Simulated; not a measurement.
Results of a calculation; reference values are marked as such.
No I, 102 electrons, occupied as [Rn] 5f14 7s2. Code: a radial shooting solver on a logarithmic mesh with Libxc functionals. Model: scalar-relativistic Kohn-Sham, PBE, spin-unpolarised, spherical densities, point nucleus.

Normalised radial functions P(r) = r R(r), r in bohr:

r	6s	6p	7s
0.001785	0.1280	0.0080	0.0344
0.002458	0.1430	0.0131	0.0384
0.003386	0.1526	0.0212	0.0410
0.0047	0.1510	0.0341	0.0406
0.006472	0.1307	0.0532	0.0351
0.008913	0.0838	0.0802	0.0225
0.01227	0.0059	0.1148	0.0016
0.0169	-0.0959	0.1516	-0.0258
0.02347	-0.1931	0.1756	-0.0519
0.03232	-0.2207	0.1575	-0.0593
0.0445	-0.1173	0.0683	-0.0314
0.06129	0.1115	-0.0886	0.0301
0.08508	0.3051	-0.2282	0.0820
0.1172	0.1905	-0.1807	0.0507
0.1613	-0.2241	0.0985	-0.0609
0.2222	-0.4199	0.3302	-0.1119
0.306	0.0450	0.1233	0.0156
0.4248	0.6003	-0.3736	0.1602
0.585	0.2391	-0.4068	0.0472
0.8056	-0.7021	0.2149	-0.2015
1.109	-1.1054	0.8262	-0.2222
1.54	-0.7608	0.8974	0.0691
2.121	-0.2942	0.5703	0.4099
2.921	-0.0628	0.2329	0.5734
4.022	-0.0066	0.0592	0.5103
5.539	-0.0003	0.0081	0.3081
7.689	0.0000	0.0005	0.1191
10.59	0.0000	0.0000	0.0275

6s: eigenvalue -64.007 eV, 5 radial nodes at r = 0.0125, 0.0531, 0.137, 0.300, 0.636 bohr, <r> = 1.20 bohr, 90 % of the charge inside 1.72 bohr. 6p: eigenvalue -25.603 eV, 4 radial nodes at r = 0.0517, 0.147, 0.332, 0.735 bohr, <r> = 1.57 bohr, 90 % of the charge inside 2.29 bohr. 7s: eigenvalue -4.128 eV, 6 radial nodes at r = 0.0125, 0.0531, 0.137, 0.298, 0.621, 1.45 bohr, <r> = 3.76 bohr, 90 % of the charge inside 5.63 bohr.

The run behind this took 0.31 s of wall time on one thread (processor not recorded).
